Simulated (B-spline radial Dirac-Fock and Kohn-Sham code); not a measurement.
Kohn-Sham estimates against Dirac-Fock for the levels of Fm

System: the free fermium atom, configuration [Rn] 5f13 7s1 (not the ground configuration).

The density-functional columns are spherical, spin-unpolarised Dirac-Kohn-Sham results without Breit or QED terms: −ε is minus the orbital energy of the initial state and ΔSCF the difference of two total energies. The reference in the last column comes from multi-electron Dirac-Fock with separately optimised hole states, Breit and Lamb-shift corrections added in first order. All numbers are from a radial atomic solver, in eV; a selection of levels is shown. For the 1s level of heavy atoms much of the gap between ΔSCF and the reference is the Breit and QED part, -991.4 eV here; for other levels the error of the functional can be larger.

```csv
level,LDA −ε,LDA ΔSCF,Dirac-Fock
K (1s),142030.9,142916.5,141916.4
L1 (2s),27403.1,27572.4,27581.2
L2 (2p1/2),26551.5,26778.5,26637.9
L3 (2p3/2),20711.4,20875.2,20863.1
M1 (3s),7090.9,7138.6,7211.1
M2 (3p1/2),6690.4,6743.2,6781.5
M3 (3p3/2),5315.8,5358.4,5411.5
M4 (3d3/2),4681.1,4734.1,4751.0
M5 (3d5/2),4416.8,4466.5,4490.6
N1 (4s),1884.7,1903.2,1955.0
N2 (4p1/2),1697.5,1716.2,1755.5
N3 (4p3/2),1324.1,1340.1,1380.6
N4 (4d3/2),1027.1,1043.5,1067.8
N5 (4d5/2),960.8,976.5,1001.2
O1 (5s),428.5,436.4,453.5
O2 (5p1/2),350.8,358.4,370.0
O3 (5p3/2),253.5,260.3,274.9
O4 (5d3/2),139.6,146.0,151.3
O5 (5d5/2),125.2,131.5,137.0
"O6,7 (5f)",0.80,5.98,1.73
P2 (6p1/2),32.93,37.90,36.10
P3 (6p3/2),18.85,23.42,21.63
Q1 (7s),3.35,5.77,4.52
```

Values without a named source are computed, but for edge energies of neutral atoms, which are taken from tables.
